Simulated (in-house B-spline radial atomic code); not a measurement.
## Ionising Hs VII (Hs6+) with different functionals

Computed with a radial B-spline atomic code at the basis-set limit: four-component Dirac-Coulomb Hamiltonian, Fermi nucleus of rms radius 5.96664 fm, spin-restricted, spherical fractional occupations for the functionals. The ionisation energy is the difference of two self-consistent energies, [Rn] 5f14 6d2 → [Rn] 5f14 6d1, without Breit or QED terms; ε is the level of the shell that loses the electron (mean over j). The electron is taken from both j subshells in proportion to 2j + 1, so the result is a j average, not the step between ground levels.

Hybrids are left out here: with spherical fractional occupations of an open shell their exact exchange keeps a self-interaction that integer-occupation calculations don't have.

```csv
method,rung,ΔSCF (eV),-ε(6d) (eV)
LDA VWN5,LDA,76.76,70.00
relativistic LDA,LDA,76.75,70.00
LDA PW92,LDA,76.75,70.00
LDA exchange-only,LDA,75.12,68.38
PBE,GGA,76.28,69.54
PBEsol,GGA,76.33,69.60
BLYP,GGA,?,?
RPBE,GGA,76.14,69.40
PW91,GGA,76.40,69.65
BP86,GGA,76.38,69.65
AM05,GGA,?,?
OLYP,GGA,76.29,69.53
```

(1) What does AM05 give?

(2) What does BLYP give?

(3) How do they compare with the NIST value?

## Answers

(1) ΔSCF 76.34 eV, and -ε(6d) = 69.61 eV.

(2) ΔSCF 76.28 eV, and -ε(6d) = 69.52 eV.

(3) NIST lists 78.1 eV ± 0.5 (semi-empirical, ground level to ground level). Errors run from -2.98 to -1.34 eV. The correlated functionals all miss on the same side by more than they spread, so the cause is common to them (Breit-QED terms, spin polarisation, the choice among j levels, multiplet and fine-structure energies, or a listed next ion that isn't the cheapest removal here) and closeness doesn't rank the functionals.

Cost: 12 timed runs behind this took 2.8 to 3.3 s of wall time each (median 3 s), on one thread (processor not recorded).
